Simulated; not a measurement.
Values are calculated unless marked as measured or tabulated.
All-electron atom: At in [Hg] 6p5. Level of theory: scalar-relativistic Kohn-Sham, r2SCAN, spin-unpolarised, spherical densities, finite nucleus; meta-GGA in the generalised Kohn-Sham scheme; Fermi nuclear charge, rms radius 5.5391 fm; hard spherical wall at 10 bohr (a radial shooting solver on a logarithmic mesh with Libxc functionals).

Normalised radial functions P(r) = r R(r), r in bohr:

```
   r/bohr * 4d (the largest magnitude, 1.75, reaches the edge; | marks zero)
 0.001495                             *
 0.001741                             *
 0.002043                             *
 0.002378                             *
 0.002769                             *
 0.003223                             *
 0.003782                             *
 0.004403                             *
 0.005126                             *
 0.006016                             *
 0.007003                             *
 0.008153                             *
 0.009567                             *
  0.01114                             *
  0.01297                             *
  0.01522                             |*
  0.01771                             |*
  0.02062                             | *
   0.0242                             | *
  0.02817                             |  *
   0.0328                             |   *
  0.03849                             |     *
  0.04481                             |      *
  0.05216                             |        *
  0.06121                             |           *
  0.07126                             |             *
  0.08296                             |              *
  0.09658                             |               *
   0.1133                             |              *
   0.1319                             |            *
   0.1536                             |       *
   0.1802                             |*
   0.2098                     *       |
   0.2443             *               |
   0.2867      *                      |
   0.3337   *                         |
   0.3885  *                          |
   0.4559     *                       |
   0.5308          *                  |
   0.6179               *             |
   0.7251                    *        |
   0.8442                        *    |
   0.9827                           * |
    1.153                            *|
    1.343                             *
    1.563                             *
    1.834                             *
    2.135                             *
    2.486                             *
    2.894                             *
    3.396                             *
    3.953                             *
    4.602                             *
    5.401                             *
    6.288                             *
     7.32                             *
     8.59                             *
       10                             *
```

4d: eigenvalue -495.08 eV, 1 radial node at r = 0.182 bohr, <r> = 0.406 bohr, 90 % of the charge inside 0.603 bohr.

Run time: the run behind this took 0.18 s of wall time on one thread (processor not recorded).
